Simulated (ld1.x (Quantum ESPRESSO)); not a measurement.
indium: ultrasoft pseudisation with PBE, scalar-relativistic reference atom.

* Element: indium
* Generator: ld1.x (Quantum ESPRESSO) 7.5
* Type: ultrasoft
* Functional: PBE
* Relativity: scalar-relativistic
* Frozen core: [Kr] 4d10
* Valence charge: 3
* Reference configuration: 5s1.5 5p0 (charge +1.5)
* Partial waves: 5s (bound): rcut 1.25, rcutus 1.65 bohr; 5s channel at -0.25 Ry: rcut 1.25, rcutus 1.65 bohr; 5p (bound, empty): rcut 2.20, rcutus 2.95 bohr; 5p channel at -0.35 Ry: rcut 2.20, rcutus 2.95 bohr; 5d channel at 0.15 Ry: rcut 2.45, rcutus 2.65 bohr; 5d channel at 0.5 Ry: rcut 2.45, rcutus 2.65 bohr
* Local potential: all-electron potential smoothed inside 1.95 bohr (lloc = -2)
* Core correction: Bessel-smoothed model core inside 0.95 bohr
* Augmentation charge: PSQ, radius 1.25 bohr

All-electron outer shells of the reference configuration (PBE, scalar-relativistic, ld1.x):

```json
{"shell": "5s", "level (eV)": "-19.21", "outermost node (bohr)": "1.02", "outermost maximum (bohr)": "2.08"}
{"shell": "5p", "level (eV)": "-12.22", "outermost node (bohr)": "1.13", "outermost maximum (bohr)": "2.54"}
```

Question: Does this generation succeed?

Answer: No. ld1.x (Quantum ESPRESSO) 7.5 stopped with "run_pseudo: Errors in PS-KS equation": the pseudo-atom solver did not find the valence states with the expected number of nodes, which is the usual sign of a ghost state. Before that it printed "Warning: n=1, l=0 expected 0 nodes, found 1".

The calculation behind this lasted 0.48 s of wall time on one thread (processor not recorded).
